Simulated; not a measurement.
The numbers below are computed, except where a source is named.
Sr2+, 36 electrons, occupied as [Ar] 3d9 4s2 4p6 5p1 (not the ground configuration).

Code: a radial shooting solver on a logarithmic mesh with Libxc functionals. Model: Dirac Kohn-Sham, BLYP, spin-unpolarised, spherical densities, point nucleus; open shells fill j = l - 1/2 first.

Energy parts (eV):
total: -86381.406
kinetic: 88998.624
electron-nucleus: -207234.956
Hartree: 34686.246
exchange-correlation: -2831.319

Orbitals (lengths in bohr, moments of r in powers of bohr):
| orbital | occ. | eigenvalue (eV) | <r^2> |
|---|---|---|---|
| 1s1/2 | 2 | -15976.76 | 0.002067 |
| 2s1/2 | 2 | -2201.405 | 0.03500 |
| 2p1/2 | 2 | -2007.560 | 0.02668 |
| 2p3/2 | 4 | -1939.123 | 0.02809 |
| 3s1/2 | 2 | -371.2558 | 0.2732 |
| 3p1/2 | 2 | -300.9333 | 0.2756 |
| 3p3/2 | 4 | -290.1722 | 0.2870 |
| 3d3/2 | 4 | -167.1208 | 0.2841 |
| 3d5/2 | 5 | -165.2047 | 0.2880 |
| 4s1/2 | 2 | -64.5422 | 1.891 |
| 4p1/2 | 2 | -45.9461 | 2.351 |
| 4p3/2 | 4 | -44.5416 | 2.444 |
| 4d3/2 | 0 | -18.6662 | 5.099 |
| 4d5/2 | 0 | -18.5391 | 5.160 |
| 5s1/2 | 0 | -16.8123 | 11.95 |
| 5p1/2 | 1 | -12.7095 | 16.37 |
| 5p3/2 | 0 | -12.5022 | 16.84 |
| 4f5/2 | 0 | -5.4119 | 35.44 |
| 4f7/2 | 0 | -5.4116 | 35.45 |

The highest occupied level is 5p1/2 at -12.710 eV. The configuration is held as typed, so some empty levels lie below it. The density falls to 0.001 e/bohr^3 at r = 4.48 bohr.

Run on one thread of a shared host, so times are rough (Arm Neoverse V2): 0.13 s of CPU time, 0.13 s wall, 14 iterations on 2587 mesh points.
